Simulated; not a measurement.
# Reading a saddle point

A first-order saddle point of CH₆BNS, closed shell, PBE0-D4/def2-TZVP, with one imaginary mode of 1383i cm⁻¹:

| atom | x (Å) | y (Å) | z (Å) |
| --- | --- | --- | --- |
| B1 | -0.3505 | -0.0632 | 1.3231 |
| N2 | -0.0384 | 0.5288 | -0.0541 |
| C3 | 0.0396 | -0.3929 | -1.1849 |
| S4 | 1.0285 | 0.3621 | 2.3001 |
| H5 | 1.0544 | 0.8323 | 0.7645 |
| H6 | -1.3408 | -0.6872 | 1.5568 |
| H7 | -0.6162 | 1.3337 | -0.2783 |
| H8 | 0.3751 | 0.1330 | -2.0798 |
| H9 | 0.7688 | -1.1714 | -0.9529 |
| H10 | -0.9205 | -0.8751 | -1.3945 |

Computed with an electronic-structure code (basis: def2-TZVPP and def2-QZVPP); correlated methods freeze the cores. Extrapolation: Hartree–Fock as exp(−7.88 √X), correlation as X^−2.97.

Which contacts change along the imaginary mode, and what lies on either side? (A judgement: the text doesn't fix the answer.)

By the calculation: The step is CH₆BNS ([CH3][NH][BH][SH]) → CH₅N ([CH3][NH2]) + BHS ([BH][S]) (still joined by a long B–N bond), with the molecules in contact on both sides. Shortening one way: N2–H5; lengthening the same way: B1–N2, S4–H5.
```csv
pair,one side (Å),saddle (Å),other side (Å)
N2–H5,2.82,1.40,1.02
B1–N2,1.39,1.53,1.61
S4–H5,1.34,1.61,2.65
```

Which side is lower, and how far does the saddle lie above each? (An estimate is asked for; the value comes from the calculation.)

By the calculation: The side with B1–N2, S4–H5 short is lower by 21.72 kcal/mol; the saddle lies 43.86 kcal/mol above it and 22.13 kcal/mol above the other (CCSD(T) at an estimated basis limit (MP2 extrapolated from triple and quadruple zeta, plus CCSD(T) − MP2 in triple zeta); electronic energies).

The T1 diagnostic stays at or below 0.017.

Labels in which every atom is bracketed show which atoms are joined, not bond orders.

For scale, one of the runs: CCSD(T)/def2-TZVPP, 219 basis functions, launched by `dft run in.yaml --threads 4 --pin off --events-out ev --progress --plain --max-ram 9574MiB`. The run took 2.1 min on 4 CPU threads of an AMD EPYC (shared host), with 3.4 GiB of host memory at its peak.
